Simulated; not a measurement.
Saddle point of C2H9AlO, singlet (C₂H₇AlO ([CH3][Al]([CH3])[OH]) + H₂ → C₂H₇Al ([CH3][AlH][CH3]) + H₂O (still joined by a long Al–O bond); bonds formed: Al1–H6, O2–H5; bonds broken: H5–H6; bonds weakened to dative contacts: Al1–O2), PBE0-D4/def2-TZVP structure:

```
atom    x (Å)    y (Å)    z (Å)
 Al1   0.0527   0.0399   0.1738
  O2   1.9382   0.0018   0.2403
  C3  -0.7536  -1.6267   0.7739
  C4  -0.6139   1.1399  -1.2960
  H5   1.4498   0.7167   1.0918
  H6   0.5385   1.0542   1.5580
  H7   2.4406   0.5074  -0.4054
  H8  -0.8436  -2.3409  -0.0514
  H9  -0.1639  -2.1061   1.5603
 H10  -1.7624  -1.4689   1.1689
 H11  -0.0425   2.0628  -1.4323
 H12  -0.5819   0.5915  -2.2441
 H13  -1.6580   1.4284  -1.1378
```

Energies are electronic, without zero-point energy. Barriers and step energies count from the start structure reached by relaxing down the imaginary mode; all methods use the PBE0-D4 structures, on which another method's saddle can fall below an end. Basis: def2-TZVPP, with def2-QZVPP for the basis limit; cores frozen in the correlated methods. B3LYP uses VWN-RPA correlation. Extrapolation: Hartree–Fock as exp(−7.88 √X), correlation as X^−2.97.

| method | barrier (kcal/mol) | step energy (kcal/mol) |
| --- | --- | --- |
| SPW92 | 13.88 | 9.31 |
| PBE-D4 | 20.63 | 12.74 |
| BLYP-D4 | 24.85 | 15.47 |
| r2SCAN-D4 | 22.28 | 13.06 |
| B97M-V | ? | 9.79 |
| PBE0-D4 | 22.30 | 11.11 |
| B3LYP-D4 | 25.65 | 13.84 |
| r2SCAN0-D4 | 23.67 | 11.77 |
| BHLYP-D4 | 27.83 | 12.13 |
| CAM-B3LYP-D4 | 25.34 | 12.74 |
| wB97X-V | ? | 11.90 |
| wB97M-V | 25.87 | 12.32 |
| B2PLYP | 26.50 | 13.84 |
| PBE-QIDH | 24.57 | 11.27 |
| RPA on PBE | ? | 12.08 |
| HF | 34.64 | 11.01 |
| MP2 | 26.79 | 13.85 |
| CCSD | 27.88 | 11.88 |
| CCSD(T) | 26.73 | 12.24 |

Fill in the withheld barriers. (To be estimated.)

By the calculation: RPA on PBE 26.40; B97M-V 23.10; wB97X-V 25.50 kcal/mol. Each is the energy of the saddle less that of the start structure, by the same method.

For comparison, the barrier by CCSD(T) at an estimated basis limit (MP2 extrapolated from triple and quadruple zeta, plus CCSD(T) − MP2 in triple zeta) is 27.06 kcal/mol.

T1 diagnostic: at most 0.011.

Labels in which every atom is bracketed show which atoms are joined, not bond orders.

For scale, one of the runs: CCSD(T)/def2-TZVPP, 261 basis functions, launched by `dft run in.yaml --threads 4 --pin off --events-out ev --progress --plain --max-ram 9574MiB`. Hardware: 4 CPU threads of an Arm Neoverse V1, shared host. Wall time 110 s; peak host memory 6.1 GiB.
